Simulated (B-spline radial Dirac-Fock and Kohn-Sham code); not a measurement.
In the model described below, an N3 (4p3/2) vacancy in the Hs²⁺ ion, configuration [Rn] 5f14 6d5 7s1 (predicted ground configuration), lives for 0.059 fs, which corresponds to a natural width of 11.2 eV. Out of 1000 such holes, about 1.7 decay by emitting a photon, 905 by a Coster-Kronig transition that moves the hole within the N shell, and the rest by ordinary Auger emission. The strongest X-ray line is N3-O1 at 1141.0 eV, with 38 % of the radiative rate. The strongest electron group is N3-N5O5 near 188 eV, with 14 % of the non-radiative rate. The Coster-Kronig yields by final subshell (the deeper hole where both stay in the shell) are N4 0.089, N5 0.544, N6 0.099, N7 0.174. Independent-particle models tend to overestimate Coster-Kronig rates.

Input of the calculation (task.json; shells as n, l, electrons):

```json
{"items": [{
  "Z": 108,
  "q": 2,
  "cfg": [[1, 0, 2], [2, 0, 2], [2, 1, 6], [3, 0, 2], [3, 1, 6], [3, 2, 10], [4, 0, 2], [4, 1, 6], [4, 2, 10], [4, 3, 14], [5, 0, 2], [5, 1, 6], [5, 2, 10], [5, 3, 14], [6, 0, 2], [6, 1, 6], [6, 2, 5], [7, 0, 1]],
  "A": 269,
  "rrms": 5.9666,
  "do": ["binding", "quiet", "decay"],
  "holes": ["K", "L1", "L2", "L3", "M1", "M2", "M3", "M4", "M5", "N1", "N2", "N3", "N4", "N5", "N6", "N7"]
}]}
```

Command: `python xray_run.py task.json out`

Method: independent-particle radiative and Coulomb Auger rates from relativistic LDA hole-state orbitals, with Dirac-Fock energies. Computed with an atomic code on a B-spline grid.
